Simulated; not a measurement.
A geometry optimisation was started from the structure below. CH2(OH)2, start shape: square pyramidal with the centre at the apex.

```xyz
7

C      0.2280     0.3341     0.5192
H      1.1928     0.3341     0.0693
H      0.2280     1.2989     0.0693
O     -1.0524     0.3341    -0.0778
H     -1.0524     0.3341    -1.0478
O      0.2280    -0.9462    -0.0778
H      0.2280    -1.6893     0.5457
```
Charge 0, spin multiplicity 1.

Method: PBE/def2-TZVP, restricted as run.

After 12 energy evaluations the energy has fallen by 214.9 kcal/mol and the intended bonds are there, in a shape that is tetrahedral. The end point (C2): minimum.

Final distances C1–H2 1.103 Å, C1–H3 1.103 Å, C1–O4 1.414 Å, C1–O6 1.414 Å; angles at C1 105, 105, 110, 112, 112, 113°.

Bonds are judged by distance (1.2 times the sum of covalent radii, 1.32 for bridging hydrogen, 1.5 where pieces are held stiffly; atoms across a flat four-ring of two O, N, S or halogen bridges, and doubly bridged s-block atoms, are not joined).
